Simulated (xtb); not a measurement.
H₆AgN₂, charge +1, triplet, at a GFN2-xTB geometry of the parent state (such geometries of metal compounds can be far from the true shape) (another spin typed on purpose, not shown lowest); GFN2-xTB (xtb 6.7.1).

The xtb input:
```
$ xtb mol.xyz --gfn 2 --chrg 1 --uhf 2 --json

# file mol.xyz
9

Ag    -0.00000000    -0.00000000     0.00000000
N     -1.24067725    -0.67082294     1.77286030
H     -1.65718678     0.11188149     2.27566513
H     -0.69325101    -1.19150804     2.45706103
H     -2.01203145    -1.27912100     1.50100505
N      1.24067725     0.67082294    -1.77286030
H      0.99615131     1.60911881    -2.08706888
H      1.12783478     0.06007285    -2.58104964
H      2.23848315     0.68955590    -1.56561269
```

Problem. Write the output that xtb gives for this input, abridged.

Solution. 
```
   ID    Z sym.   atoms
    1   47 Ag     1
    2    7 N      2, 6
    3    1 H      3-5, 7-9

           -------------------------------------------------
          |                Calculation Setup                |
           -------------------------------------------------

           -------------------------------------------------
          |                 G F N 2 - x T B                 |
           -------------------------------------------------

          ...................................................
          :                      SETUP                      :
          :.................................................:
          :  # basis functions                  24          :
          :  # atomic orbitals                  23          :
          :  # shells                           13          :
          :  # electrons                        26          :
          :  max. iterations                   250          :
          :  Hamiltonian                  GFN2-xTB          :
          :  restarted?                      false          :
          :  GBSA solvation                  false          :
          :  PC potential                    false          :
          :  electronic temp.          300.0000000     K    :
          :  accuracy                    1.0000000          :
          :  -> integral cutoff          0.2500000E+02      :
          :  -> integral neglect         0.1000000E-07      :
          :  -> SCF convergence          0.1000000E-05 Eh   :
          :  -> wf. convergence          0.1000000E-03 e    :
          :  Broyden damping             0.4000000          :
          :  net charge                          1          :
          :  unpaired electrons                  2          :
          ...................................................

 iter      E             dE          RMSdq      gap      omega  full diag
   1    -12.0369663 -0.120370E+02  0.903E+00    1.69       0.0  T
   2    -12.2663982 -0.229432E+00  0.312E+00    2.93       1.0  T
   3    -12.2952356 -0.288373E-01  0.270E+00    2.57       1.0  T
   4    -12.2973082 -0.207258E-02  0.279E+00    2.53       1.0  T
   5    -12.2921309  0.517728E-02  0.175E+00    2.69       1.0  T
   6    -12.3004112 -0.828037E-02  0.144E-01    2.48       1.0  T
   7    -12.3004363 -0.250613E-04  0.113E-01    2.48       1.0  T
   8    -12.3004668 -0.304661E-04  0.501E-03    2.47       6.7  T
   9    -12.3004661  0.708263E-06  0.193E-02    2.47       1.7  T
  10    -12.3004668 -0.725174E-06  0.571E-04    2.47      58.4  T
  11    -12.3004668 -0.104524E-08  0.170E-04    2.47     195.7  T

   *** convergence criteria satisfied after 11 iterations ***

 transition dipole moment (au) for excitation:          13          14
     X       Y       Z
   0.0000  -0.0000   0.0000  total (au/Debye):    0.000   0.000
 dE (eV)             :    5.780
 oscillator strength :  0.83617E-14

         :::::::::::::::::::::::::::::::::::::::::::::::::::::
         ::                     SUMMARY                     ::
         :::::::::::::::::::::::::::::::::::::::::::::::::::::
         :: total energy             -12.192931441548 Eh    ::
         :: gradient norm              0.056764108338 Eh/a0 ::
         :: HOMO-LUMO gap              2.469073868673 eV    ::
         ::.................................................::
         :: SCC energy               -12.300467074648 Eh    ::
         :: -> isotropic ES            0.123108225073 Eh    ::
         :: -> anisotropic ES         -0.012141065475 Eh    ::
         :: -> anisotropic XC          0.003468893872 Eh    ::
         :: -> dispersion             -0.002686195660 Eh    ::
         :: repulsion energy           0.107535633101 Eh    ::
         :: add. restraining           0.000000000000 Eh    ::
         :: total charge               1.000000000000 e     ::
         :::::::::::::::::::::::::::::::::::::::::::::::::::::

           -------------------------------------------------
          |                Property Printout                |
           -------------------------------------------------

    * Orbital Energies and Occupations

         #    Occupation            Energy/Eh            Energy/eV
      -------------------------------------------------------------
         1        2.0000           -0.8070600             -21.9612
         2        2.0000           -0.8042532             -21.8848
         3        2.0000           -0.7090838             -19.2952
         4        2.0000           -0.7090837             -19.2952
         5        2.0000           -0.7063960             -19.2220
         6        2.0000           -0.7063959             -19.2220
         7        2.0000           -0.6790711             -18.4785
         8        2.0000           -0.6372688             -17.3410
         9        2.0000           -0.6277142             -17.0810
        10        2.0000           -0.6277142             -17.0810
        11        1.9989           -0.6243480             -16.9894
        12        1.9989           -0.6243480             -16.9894
        13        1.0023           -0.6121294             -16.6569
        14        1.0000           -0.3997221             -10.8770 (HOMO)
        15                         -0.3089853              -8.4079 (LUMO)
        16                         -0.3089853              -8.4079
        17                         -0.2395883              -6.5195
        18                         -0.0900626              -2.4507
        19                          0.0053114               0.1445
        20                          0.0053115               0.1445
        21                          0.0130126               0.3541
        22                          0.0130128               0.3541
        23                          0.4078989              11.0995
      -------------------------------------------------------------
                  HL-Gap            0.0907368 Eh            2.4691 eV
             Fermi-level           -0.4861245 Eh          -13.2281 eV

     #   Z          covCN         q      C6AA      α(0)
     1  47 Ag       1.356     0.271   249.745    32.682
     2   7 N        3.257    -0.335    28.588     7.941
     3   1 H        0.860     0.233     0.953     1.529
     4   1 H        0.860     0.233     0.953     1.529
     5   1 H        0.860     0.233     0.953     1.529
     6   7 N        3.257    -0.335    28.588     7.941
     7   1 H        0.860     0.233     0.953     1.529
     8   1 H        0.860     0.233     0.953     1.529
     9   1 H        0.860     0.233     0.953     1.529

 Mol. C6AA /au·bohr⁶  :       1031.196453
 Mol. C8AA /au·bohr⁸  :      47589.802071
 Mol. α(0) /au        :         57.738431

Wiberg/Mayer (AO) data.
largest (>0.10) Wiberg bond orders for each atom

 ---------------------------------------------------------------------------
     #   Z sym  total        # sym  WBO       # sym  WBO       # sym  WBO
 ---------------------------------------------------------------------------
     1  47 Ag   1.262 --     6 N    0.534     2 N    0.534
     2   7 N    3.339 --     5 H    0.909     3 H    0.909     4 H    0.909
                             1 Ag   0.534
     3   1 H    0.945 --     2 N    0.909
     4   1 H    0.945 --     2 N    0.909
     5   1 H    0.945 --     2 N    0.909
     6   7 N    3.339 --     8 H    0.909     7 H    0.909     9 H    0.909
                             1 Ag   0.534
     7   1 H    0.945 --     6 N    0.909
     8   1 H    0.945 --     6 N    0.909
     9   1 H    0.945 --     6 N    0.909
 ---------------------------------------------------------------------------

Topologies differ in total number of bonds
Writing topology from bond orders to xtbtopo.mol

molecular dipole:
                 x           y           z       tot (Debye)
 q only:        0.000       0.000       0.000
   full:       -0.000       0.000      -0.000       0.000
molecular quadrupole (traceless):
                xx          xy          yy          xz          yz          zz
 q only:       -1.038       5.038      -7.632     -13.314      -7.199       8.670
  q+dip:       -1.230       5.967      -9.040     -15.771      -8.527      10.269
   full:       -1.101       5.342      -8.092     -14.118      -7.633       9.193

           -------------------------------------------------
          | TOTAL ENERGY              -12.192931441548 Eh   |
          | GRADIENT NORM               0.056764108338 Eh/α |
          | HOMO-LUMO GAP               2.469073868673 eV   |
           -------------------------------------------------

normal termination of xtb
```
